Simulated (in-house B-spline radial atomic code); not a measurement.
Results of a calculation; reference values are marked as such.
Extrapolating the RPA correlation energy in partial waves: Rn IX (Rn8+)

All-electron RPA on Hartree-Fock orbitals from a B-spline radial code for spherical atoms, scalar-relativistic (spin-free one-electron X2C), finite nucleus, configuration [Xe] 4f14 5d10. Without the two-electron picture change, the correlation of inner shells comes somewhat too large for so heavy an element. With empty states up to angular momentum L the sums are:

```
L  E_c(L) (hartree)
5         -5.774281
6         -6.167471
7         -6.383407
```

For large l each further wave adds A/(l + 1/2)⁴, because the basis must build the cusp where two electrons meet.

Q: Estimate the limit from L = 6 and L = 7.

A: Wave 7 adds -0.215936, against a sum of (l + 1/2)⁻⁴ of 3.16049e-04, so A = -683.24. The sum over l > 7 is ζ(4, 8.5) = 6.4602e-04, close to 1/(3 × 8³) = 6.5104e-04. The tail is -0.441386 and the limit -6.82479 hartree.

Q: How good is the estimate?

A: A run to L = 11 sums to -6.65645 and extrapolates to -6.75572 hartree, 10.22 millihartree from the run before, so it has not settled and is itself too deep. The estimate differs from that by -69.07 millihartree, while the bare sum at L = 7 misses 372.3 millihartree (5.5 %).

Timing: 7 timed runs behind this took 2.5 to 4.8 s of wall time each (median 3.7 s), on one thread (processor not recorded).
